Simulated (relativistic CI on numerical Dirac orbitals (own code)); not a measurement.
## Judd-Ofelt analysis for Cf4+

Calculated at this level of theory: Dirac-Coulomb-Breit CI, orbitals from a KLI potential per configuration, model QED (radiative potential, 1s self-energy scaled to tabulated hydrogen-like ionisation energies), valence Slater integrals scaled by 0.75 (own radial code, finite nucleus).

Configuration 5f8 alone, in intermediate coupling. Take Ω₂ = 2.51, Ω₄ = 2.23, Ω₆ = 2.39 (10⁻²⁰ cm²) and refractive index n = 1.78 as given. A_ED = 64π⁴e²ν³ n(n² + 2)²/[27h(2J + 1)] Σ Ω_λ |U^λ|², in Gaussian units with ν in cm⁻¹, and A_MD is n³ times the free-ion magnetic-dipole rate; a dash marks a rate that is forbidden or under 2 % of the level's free-ion decay.

Emitting level 3H_6 at 14821 cm⁻¹ (radiative decay alone: multiphonon quenching in a host is left out, and the level can lie too high or too low):

| To | ν (cm⁻¹) | U² squared | U⁴ squared | U⁶ squared | Free-ion A(M1) (s⁻¹) |
| --- | --- | --- | --- | --- | --- |
| 7F_6 | 14821 | 0.0003 | 0.0970 | 0.1447 | 45 |
| 7F_4 | 10634 | 0.0629 | 0.1020 | 0.0432 | - |
| 7F_5 | 8641 | 0.0553 | 0.0302 | 0.0045 | 1.07 |
| 7F_2 | 6040 | 0.0000 | 0.0290 | 0.0176 | - |
| 7F_3 | 5933 | 0.0000 | 0.0323 | 0.0010 | - |
| 7F_1 | 3523 | 0.0000 | 0.0000 | 0.0247 | - |
| 7F_0 | 3452 | 0.0000 | 0.0000 | 0.0082 | - |

Question: Give the rates, branching ratios and the radiative lifetime.

Answer: The rates are:

| To | λ (nm) | A_ED (s⁻¹) | A_MD (s⁻¹) | β (%) |
| --- | --- | --- | --- | --- |
| 7F_6 | 675 | 539 | 254 | 77.3 |
| 7F_4 | 940 | 173 | 0 | 16.9 |
| 7F_5 | 1157 | 41.1 | 6.05 | 4.6 |
| 7F_2 | 1656 | 6.91 | 0 | 0.7 |
| 7F_3 | 1685 | 4.58 | 0 | 0.4 |
| 7F_1 | 2839 | 0.758 | 0 | 0.1 |
| 7F_0 | 2897 | 0.237 | 0 | 0.0 |

τ_rad = 9.76e-04 s. Computed level positions enter as ν³, so measured ones would change the rates. For the strongest line (675 nm) and an assumed effective width Δλ = 14 nm (300 cm⁻¹), the Füchtbauer-Ladenburg formula σ = λ⁴A/(8πcn²Δλ) gives a peak emission cross-section of 0.5 × 10⁻²⁰ cm².

The run behind this took 0.43 s on one thread (processor not recorded).
